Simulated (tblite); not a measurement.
Species: C₆H₈N (doublet state).
Cartesian coordinates in Å at the GFN2-xTB level; atoms count from 1:
```xyz
15
C6H8N angstrom
C      3.0805   -0.9465    0.5639
C      1.9386   -0.6177   -0.0774
C      0.9197   -0.3379   -0.6934
C     -0.3255    0.0518   -1.3113
C     -1.1805    0.7643   -0.2813
C     -1.7162   -0.1065    0.8187
N     -1.3534    1.9987   -0.4278
H      3.1595   -1.8683    1.1120
H      3.9292   -0.2869    0.5431
H     -0.8540   -0.8339   -1.6783
H     -0.1355    0.7377   -2.1398
H     -2.4685   -0.7835    0.4131
H     -0.9126   -0.7081    1.2401
H     -2.1729    0.4901    1.6068
H     -1.9130    2.4548    0.2898
```

All values are computed: GFN2-xTB (tblite) harmonic vibrations without scaling, gas phase. This tight-binding method is rough: wavenumbers can miss measured ones by several per cent, in bad cases by 10 to 20. One conformer, not necessarily the lowest. Open shells enter through the occupations alone, without spin polarisation, and single modes of such species can be off by tens of per cent.

Harmonic wavenumbers (cm⁻¹): 43.1, 75.3, 79.6, 114.9, 212.9, 259.9, 282.9, 350.8, 379.4, 457.8, 539.9, 653.8, 788.3, 844.1, 880.9, 920.0, 961.8, 1009.8, 1020.8, 1068.5, 1135.7, 1237.4, 1295.3, 1316.4, 1381.6, 1415.1, 1425.2, 1468.0, 1470.6, 1747.6, 2204.3, 2930.8, 2976.6, 3002.4, 3025.1, 3027.1, 3102.2, 3127.1, 3331.9.

A = 5538, B = 1355, C = 1270 MHz; mass 94.066 u (most abundant isotopes); point group C1, symmetry number 1; spin multiplicity 2.

Problem. What is the zero-point energy?

Solution. ½Σν̃ = 25782 cm⁻¹ = 73.72 kcal/mol.

Problem. What is S at 298.15 K and 1 bar for an ideal gas of classical rigid rotors and harmonic oscillators?

Solution. Translation 39.56, rotation 27.91, vibration 26.56, spin (R ln 2) 1.38: S = 95.4 cal/(mol K).

Problem. And Cp and H(298.15 K) − H(0)?

Solution. Cp = 32.52 cal/(mol K), of which vibrations give 24.57 (their classical limit is 39 R = 77.5); H(298.15 K) − H(0) = 6.35 kcal/mol without the zero-point energy, 3.98 from vibrations.

Problem. Blend soft modes into free rotors: weight 1/[1 + (100 cm⁻¹/ν̃)⁴] for the oscillator and the rest for a rotor with moment μB/(μ + B), μ = h/(8π²ν), B = 10⁻⁴⁴ kg m². What vibrational entropy results?

Solution. 23.80 cal/(mol K) in place of 26.56, which changes −T·S at 298.15 K by +0.83 kcal/mol.

Problem. How do the functions run with temperature in this model?

Solution. 
```tsv
T (K)	S (cal/(mol K))	Cp (cal/(mol K))	H − H(0) (kcal/mol)	G − H(0) (kcal/mol)	ln q(vib)
150	77.1	22.0	2.31	-9.26	3.16
250	90.0	29.1	4.86	-17.64	5.56
400	106.0	39.5	10.02	-32.37	8.90
600	124.2	50.5	19.09	-55.43	13.05
900	146.9	61.5	36.02	-96.23	18.74
```

q(vib) and H(0) count from the zero-point level.

Problem. Which modes carry the vibrational entropy at 298.15 K?

Solution. 43.1 cm⁻¹: 5.11; 75.3 cm⁻¹: 4.01; 79.6 cm⁻¹: 3.90; 114.9 cm⁻¹: 3.18; 212.9 cm⁻¹: 2.02; 259.9 cm⁻¹: 1.66 cal/(mol K); the other 33 give 6.68 together.

Problem. What must be added to the electronic energy to get the Gibbs energy at 298.15 K and 1 bar?

Solution. ZPE + [H(298.15 K) − H(0)] − T·S = 73.72 + 6.35 − 28.45 = 51.62 kcal/mol.

Hindered rotation and anharmonicity are outside this model. Other conformers, if any are populated, would add a mixing term that is left out. The structure is chiral; the term R ln 2 for an equal mix with its mirror image is left out.

The run took 0.38 s of wall time on an Arm Neoverse V1 with one thread, shared host with 32 logical CPUs at a one-minute load of 25. This covers the Hessian and the dipole derivatives.
